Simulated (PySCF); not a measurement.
Isomers of C4H14SSi2.

All values: PBE0/pcSseg-1 (PySCF) at GFN2-xTB geometries, gas phase, one conformer each.

Task: Rank by the lowest IAO charge on any atom, highest value first.
A. `[CH3:1][SiH2:2][S:3][CH2:4][CH2:5][CH2:6][SiH3:7]` with C1–Si2–S3–C4 97°, Si2–S3–C4–C5 -66°, S3–C4–C5–C6 -57°, C4–C5–C6–Si7 -64°
B. `[CH3:1][C:2]([CH3:3])([CH3:4])[SiH2:5][S:6][SiH3:7]` with C2–Si5–S6–Si7 180°
C. `[CH3:1][CH2:2][S:3][CH2:4][SiH2:5][CH2:6][SiH3:7]` with C1–C2–S3–C4 -102°, C2–S3–C4–Si5 65°, S3–C4–Si5–C6 165°, C4–Si5–C6–Si7 56°
D. `[CH3:1][C@@H:2]([CH2:3][SH:4])[CH2:5][SiH2:6][SiH3:7]` with C1–C2–C3–S4 70°, C2–C3–S4–H -70°, C1–C2–C5–Si6 175°, C2–C5–Si6–Si7 -165°

Result: B (-0.445 e), D (-0.523 e), A (-0.722 e), C (-0.825 e).

Task: Rank by HOMO energy, highest first.
A. `[CH3:1][CH2:2][S:3][CH2:4][SiH2:5][CH2:6][SiH3:7]` with C1–C2–S3–C4 -102°, C2–S3–C4–Si5 65°, S3–C4–Si5–C6 165°, C4–Si5–C6–Si7 56°
B. `[CH3:1][C:2]([CH3:3])([CH3:4])[SiH2:5][S:6][SiH3:7]` with C2–Si5–S6–Si7 180°
C. `[CH3:1][SiH2:2][S:3][CH2:4][CH2:5][CH2:6][SiH3:7]` with C1–Si2–S3–C4 97°, Si2–S3–C4–C5 -66°, S3–C4–C5–C6 -57°, C4–C5–C6–Si7 -64°

Result: A (-6.11 eV), C (-6.74 eV), B (-7.19 eV).

Task: Rank by HOMO–LUMO gap, highest first.
A. `[CH3:1][CH2:2][S:3][CH2:4][SiH2:5][CH2:6][SiH3:7]` with C1–C2–S3–C4 -102°, C2–S3–C4–Si5 65°, S3–C4–Si5–C6 165°, C4–Si5–C6–Si7 56°
B. `[CH3:1][C:2]([CH3:3])([CH3:4])[SiH2:5][S:6][SiH3:7]` with C2–Si5–S6–Si7 180°
C. `[CH3:1][C@@H:2]([CH2:3][SH:4])[CH2:5][SiH2:6][SiH3:7]` with C1–C2–C3–S4 70°, C2–C3–S4–H -70°, C1–C2–C5–Si6 175°, C2–C5–Si6–Si7 -165°

Result: B (7.22 eV), C (7.03 eV), A (6.54 eV).

All values together:

```
                  SMILES  μ (D)  HOMO (eV)  LUMO (eV)  lowest IAO charge (e)  highest IAO charge (e)  lowest Hirshfeld charge (e)  highest Hirshfeld charge (e)
C[C@@H](CS)C[SiH2][SiH3]   2.07      -6.86       0.17             -0.523 (C)             +0.437 (Si)                   -0.164 (C)                   +0.242 (Si)
       CCS[SiH2]CC[SiH3]   1.72      -6.73       0.49             -0.533 (C)             +0.677 (Si)                   -0.158 (C)                   +0.318 (Si)
       C[SiH2]SCCC[SiH3]   2.17      -6.74       0.58             -0.722 (C)             +0.689 (Si)                   -0.213 (C)                   +0.324 (Si)
   CC(C)(C)[SiH2]S[SiH3]   1.26      -7.19       0.03             -0.445 (S)             +0.669 (Si)                   -0.174 (S)                   +0.311 (Si)
       CCSC[SiH2]C[SiH3]   1.43      -6.11       0.42             -0.825 (C)             +0.757 (Si)                   -0.247 (C)                   +0.331 (Si)
```

Conformers: `[CH3:1][C@@H:2]([CH2:3][SH:4])[CH2:5][SiH2:6][SiH3:7]` with C1–C2–C3–S4 70°, C2–C3–S4–H -70°, C1–C2–C5–Si6 175°, C2–C5–Si6–Si7 -165°; `[CH3:1][CH2:2][S:3][SiH2:4][CH2:5][CH2:6][SiH3:7]` with C1–C2–S3–Si4 70°, C2–S3–Si4–C5 -100°, S3–Si4–C5–C6 -56°, Si4–C5–C6–Si7 178°; `[CH3:1][SiH2:2][S:3][CH2:4][CH2:5][CH2:6][SiH3:7]` with C1–Si2–S3–C4 97°, Si2–S3–C4–C5 -66°, S3–C4–C5–C6 -57°, C4–C5–C6–Si7 -64°; `[CH3:1][C:2]([CH3:3])([CH3:4])[SiH2:5][S:6][SiH3:7]` with C2–Si5–S6–Si7 180°; `[CH3:1][CH2:2][S:3][CH2:4][SiH2:5][CH2:6][SiH3:7]` with C1–C2–S3–C4 -102°, C2–S3–C4–Si5 65°, S3–C4–Si5–C6 165°, C4–Si5–C6–Si7 56°.

Timing: 5 timed runs behind this (PBE0/pcSseg-1 NMR shielding; inputs of 21 atoms) took 49 to 87 s of wall time each (median 66 s), on one thread of various Arm Neoverse and Intel Xeon processors. The hosts were shared with other jobs, which can slow a run.
